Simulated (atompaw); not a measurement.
# Br (Z = 35) PAW (atompaw): all-electron and pseudo phase curves

| Item | Value |
| --- | --- |
| Element | bromine |
| Generator | atompaw 4.2.0.5 |
| Type | PAW |
| Functional | PBEsol |
| Relativity | scalar-relativistic |
| Frozen core | [Ne] 3s2 |
| Valence charge | 23 |
| Reference configuration | 3p6 3d10 4s2 4p4.75 (charge +0.25) |
| Partial waves | 4s (bound): rc 1.15 bohr; 4s channel at -0.45 Ry: rc 1.15 bohr; 3p (bound): rc 0.80 bohr; 4p (bound): rc 1.20 bohr; 3d (bound): rc 1.20 bohr; 3d channel at -0.15 Ry: rc 1.20 bohr |
| Local potential | bessel scheme, radius 1.10 bohr |
| Core correction | smooth core density matched at 0.75 bohr |
| Augmentation charge | sinc compensation charge, radius 0.85 bohr; PAW radius 1.20 bohr; waves and projectors: custom polynom2 7 10 vanderbiltortho |

The phase is arctan(r·u′/u) with u = r·R(r), unwrapped; energies in Ry, scanned from -15 to 5 Ry. A pole is an energy at which the radial function vanishes at the test radius. The pseudo phase is shifted by a multiple of π to meet the all-electron one at the reference energy, and phase errors are pseudo minus all-electron; the curves can meet again beyond the range given. Levels narrower than the energy grid can be missing from the lists of poles.

Q: For each channel, where are the poles, and over which energies does the pseudopotential scatter like the atom?

A:

| channel | radius (bohr) | reference energy (Ry) | poles, all-electron | poles, pseudo | unbroken range about the reference energy with phases within 0.05 rad | phase error 1 Ry above the reference energy (rad) |
| --- | --- | --- | --- | --- | --- | --- |
| s | 1.20 | -1.66 | none | -9.97 | above -9.4 | -0.000 |
| p | 1.20 | -0.74 | -12.42 | -12.43 | below 1.7 | -0.003 |
| d | 1.20 | -5.10 | -4.31 | -4.30 | below 3.9 | +0.002 |

A Bessel basis up to 400 Ry misses an occupied level by 12.18 Ry, so cutoffs were not judged. Note: ghost state, extra bound levels that the all-electron valence spectrum of the same l lacks: s at -136.8 eV (other channels not judged).

Phases in the d channel:

```json
{"E (Ry)": "-15.00", "all-electron": "1.342", "pseudo": "1.358"}
{"E (Ry)": "-14.04", "all-electron": "1.332", "pseudo": "1.348"}
{"E (Ry)": "-13.08", "all-electron": "1.321", "pseudo": "1.336"}
{"E (Ry)": "-12.12", "all-electron": "1.307", "pseudo": "1.322"}
{"E (Ry)": "-11.16", "all-electron": "1.290", "pseudo": "1.305"}
{"E (Ry)": "-10.20", "all-electron": "1.269", "pseudo": "1.283"}
{"E (Ry)": "-9.24", "all-electron": "1.239", "pseudo": "1.253"}
{"E (Ry)": "-8.28", "all-electron": "1.193", "pseudo": "1.207"}
{"E (Ry)": "-7.32", "all-electron": "1.107", "pseudo": "1.122"}
{"E (Ry)": "-6.36", "all-electron": "0.855", "pseudo": "0.873"}
{"E (Ry)": "-5.40", "all-electron": "-0.721", "pseudo": "-0.718"}
{"E (Ry)": "-4.44", "all-electron": "-1.537", "pseudo": "-1.536"}
{"E (Ry)": "-3.48", "all-electron": "-1.698", "pseudo": "-1.695"}
{"E (Ry)": "-2.52", "all-electron": "-1.775", "pseudo": "-1.773"}
{"E (Ry)": "-1.56", "all-electron": "-1.831", "pseudo": "-1.830"}
{"E (Ry)": "-0.60", "all-electron": "-1.881", "pseudo": "-1.881"}
{"E (Ry)": "0.36", "all-electron": "-1.935", "pseudo": "-1.935"}
{"E (Ry)": "1.32", "all-electron": "-1.999", "pseudo": "-1.997"}
{"E (Ry)": "2.28", "all-electron": "-2.081", "pseudo": "-2.072"}
{"E (Ry)": "3.24", "all-electron": "-2.196", "pseudo": "-2.170"}
{"E (Ry)": "4.20", "all-electron": "-2.367", "pseudo": "-2.302"}
```

Cost: the atompaw run behind this took 4.1 s (wall time) on one thread (processor not recorded).
